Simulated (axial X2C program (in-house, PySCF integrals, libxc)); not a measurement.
**Levels of McBr⁻ by electron attachment to McBr (EOM-EA-CCSD)**

Calculated with an axial X2C code built on PySCF integrals: two-component X2C with atomic mean-field Coulomb and Gaunt terms, Gaussian nuclei, basis Mc dyall-acv3z, Br dyall-acv3z with contracted cores.

R = 3.028 Å (1.045 times 2.898 Å, the PBE0 minimum at charge 0 for the lowest determinant).

Levels of McBr⁻ obtained by attaching an electron to McBr:

```json
{"Ω": "3/2", "binding energy (eV)": "0.665", "above lowest (cm⁻¹)": "0", "attached spinor": "89% Mc pπ", "one-particle weight": "0.97"}
{"Ω": "1/2", "binding energy (eV)": "0.449", "above lowest (cm⁻¹)": "1742", "attached spinor": "48% Mc pσ, 31% Mc sσ, 13% Mc pπ", "one-particle weight": "0.98"}
{"Ω": "1/2", "binding energy (eV)": "-0.384", "above lowest (cm⁻¹)": "8457", "attached spinor": "61% Mc pπ, 18% Mc sσ, 11% Mc pσ", "one-particle weight": "0.99"}
{"Ω": "1/2", "binding energy (eV)": "-0.820", "above lowest (cm⁻¹)": "11978", "attached spinor": "39% Mc sσ, 20% Mc pπ, 18% Mc dσ", "one-particle weight": "0.99"}
{"Ω": "3/2", "binding energy (eV)": "-0.863", "above lowest (cm⁻¹)": "12321", "attached spinor": "97% Mc pπ", "one-particle weight": "0.99"}
{"Ω": "1/2", "binding energy (eV)": "-1.023", "above lowest (cm⁻¹)": "13614", "attached spinor": "66% Mc pσ, 22% Mc pπ", "one-particle weight": "0.99"}
{"Ω": "3/2", "binding energy (eV)": "-1.791", "above lowest (cm⁻¹)": "19805", "attached spinor": "99% Mc dδ", "one-particle weight": "0.99"}
{"Ω": "5/2", "binding energy (eV)": "-1.846", "above lowest (cm⁻¹)": "20251", "attached spinor": "99% Mc dδ", "one-particle weight": "0.99"}
{"Ω": "1/2", "binding energy (eV)": "-1.885", "above lowest (cm⁻¹)": "20570", "attached spinor": "58% Mc dσ, 13% Mc pσ, 11% Br pσ", "one-particle weight": "0.99"}
```

Negative binding energies belong to unbound states, resonances or levels that the basis set holds; within some tenths of an eV of zero the sign is not settled.

This point took 27 s on 1 thread of Arm Neoverse N1, on a shared host.

Reference electrons by ω block (each with its −ω partner): 1/2: 42, 3/2: 22, 5/2: 9, 7/2: 2. 12 electrons of McBr correlated (inner shells frozen), 92 natural virtual spinors (a truncated set); levels can be off by some tenths of an eV. Roots sought by Ω: (1/2: 5, 3/2: 4, 5/2: 2, 7/2: 1); the list ends where they run out and leaves out roots under 60 % one-particle weight. The solver can skip a root, and states that need a further excitation, which the method places far too high, are missing though they may lie low or lowest. T1 of the reference 0.014 (Lee–Taylor). Number of frozen shells: Mc 6 s, 5 p, 4 d, 2 f; Br 3 s, 2 p, 1 d.
